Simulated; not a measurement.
Calculated with an electronic-structure code (gas phase, PBE0-D4/def2-TZVP geometries, no zero-point term in ΔE). CCSD(T)/CBS is the MP2 limit (def2-TZVPP, def2-QZVPP) plus CCSD(T) − MP2 in def2-TZVPP, frozen cores. This one scheme is used for every species. DFT in def2-TZVPP. def2 core potentials past Kr. For Sn outer-core shells are correlated without core-valence functions, which leaves a few kJ/mol of doubt a bond. Each species was taken in one conformer, which may not be the lowest.

Reaction (hydrogenolysis of the Sn–N bond): `O=C=[N][Sn]([F])([F])[F]` + H₂ → `[F][SnH]([F])[F]` + `N=C=O`

CCSD(T)/CBS gives +0.07 eV.

(1) Another level gave 0.00 eV. Which?
A. CCSD(T)/def2-TZVPP
B. PBE-QIDH/def2-TZVPP
C. PBE-D4/def2-TZVPP
D. PBE/def2-TZVPP

Largest T1 diagnostic among the species: 0.018.

## Answers

(1) B. PBE-QIDH 0.00, PBE-D4 -0.07, PBE -0.13, CCSD(T)/def2-TZVPP 0.05 eV.

At CCSD(T), def2-SVP lies −0.10 eV from the extrapolated value and def2-TZVPP −0.02 eV. Leaving LDA and LC-ωPBE aside and taking each functional with its dispersion term where it has one, the values spread over 0.08 eV, from PBE-D4 to PBE-QIDH. LDA lies −0.08 eV from PBE without D4.

CCSD(T)/CBS has its own doubt, a few kJ/mol and more with outer-core shells, so smaller differences from it don't rank the levels.

Wall times of runs on species here (2 to 7 atoms): PBE-D4/def2-TZVPP single point (4 runs), 0.1 to 2.2 s each; PBE0-D4/def2-TZVP vibrational analysis (4 runs), 0.15 s to 2.2 min each. They ran on 2 to 4 threads of Arm Neoverse V2 (where recorded). Some hosts were shared, and the program was a development build.
